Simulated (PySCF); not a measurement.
An EPR job on `CO[C@H](OC[CH2])F` [radical].

Computed with UKS B3LYP, pcH-1 on C F H O, non-relativistic, mean-field spin-orbit, GIAO (PySCF 2.14.0). Geometry: GFN2-xTB. A driver script takes a list of jobs; this job's settings line and coordinates (Å) are shown.

Command:
```bash
OMP_NUM_THREADS=1 python probes_run.py task.json out
```

Input:
```
{"job": {"kind": "epr", "basis": "pcH-1"}, "charge": 0, "multiplicity": 2}
C      2.353401     0.382220    -0.498785
C      1.759532    -0.958987    -0.577481
O      0.684670    -1.198333     0.327600
C     -0.342863    -0.318945     0.285627
F     -0.137865     0.691360     1.234150
O     -1.490459    -0.981112     0.580500
C     -2.657916    -0.177729     0.541186
H      3.020892     0.705257    -1.271908
H      2.183527     1.003782     0.356290
H      2.484971    -1.746372    -0.312221
H      1.423695    -1.174620    -1.608245
H     -0.401594     0.241602    -0.675917
H     -2.768752     0.295307    -0.440801
H     -3.487422    -0.855080     0.723910
H     -2.628229     0.593984     1.314184
```

Q: Give the output.

A: 
```
UKS, coarse grid
  cycle   1  E = -407.32258871  |g| = 6.82e-01
  cycle   2  E = -407.13594889  |g| = 1.03e+00
  cycle   3  E = -407.47498553  |g| = 5.90e-02
  cycle   4  E = -407.47584058  |g| = 4.14e-02
  cycle   5  E = -407.47646296  |g| = 1.04e-02
  cycle   6  E = -407.47649384  |g| = 4.06e-03
  cycle   7  E = -407.47650165  |g| = 8.37e-04
UKS, final grid
  cycle   1  E = -407.47657766  |g| = 6.95e-04
  cycle   2  E = -407.47657764  |g| = 8.01e-04
  cycle   3  E = -407.47657791  |g| = 9.29e-05
  cycle   4  E = -407.47657792  |g| = 8.60e-05
  cycle   5  E = -407.47657792  |g| = 1.94e-05
E = -407.47657792 Eh   <S^2> = 0.7536 (exact 0.7500)
g shifts (ppm)      1          2          3
  rmc          -134       -134       -134
  gc              4         41         16
  oz_so          14        623        786
  total        -116        530        667
hyperfine (MHz)  atom isotope    a_iso     a_fc   dipolar eigenvalues
    0   13C      88.59      88.59    -81.41    -80.81    162.23
    1   13C     -38.33     -38.33     -2.80     -0.46      3.27
    2   17O      -7.23      -7.23     -2.69      1.16      1.53
    3   13C      -0.48      -0.48     -1.41      0.55      0.86
    4   19F      -1.34      -1.34     -4.71     -3.33      8.04
    5   17O      -0.11      -0.11     -0.51      0.12      0.40
    6   13C       0.45       0.45     -0.18     -0.15      0.33
    7    1H     -63.08     -63.08    -39.12     -0.56     39.68
    8    1H     -64.14     -64.14    -39.32     -0.18     39.50
    9    1H     155.71     155.71     -6.34     -2.15      8.49
   10    1H      91.41      91.41     -5.42     -4.53      9.95
   11    1H       1.95       1.95     -4.25     -3.17      7.42
   12    1H       0.03       0.03     -0.64     -0.58      1.22
   13    1H      -0.04      -0.04     -0.38     -0.36      0.74
   14    1H      -0.01      -0.01     -0.54     -0.51      1.06
```

rmc, gc and oz_so are the mass-correction, gauge-correction and orbital-Zeeman/spin–orbit parts of the g shift along its three principal axes; a_iso is the isotropic hyperfine coupling and a_fc its Fermi-contact part. Atoms in this output count from 0.

Q: How far is ⟨S²⟩ from the pure-spin value?

A: S = 0.5 gives S(S+1) = 0.75; the run has 0.7536, 0.0036 more.

Q: Get g_iso from the total shifts.

A: Their mean is 360 ppm; added to g_e = 2.002319 it gives 2.00268.

In short: ⟨S²⟩ 0.754; g_iso 2.0027.

Geometry: GFN2-xTB, one conformer, isolated molecule.

Hardware: one thread of an Arm Neoverse N1, shared host with 64 logical CPUs at a one-minute load of 42. Cost: 77 s wall (with the writing of density and orbital grids), 1.0 GiB resident at most.
Labels such as C1 count atoms from 1, the log's own numbers from 0.
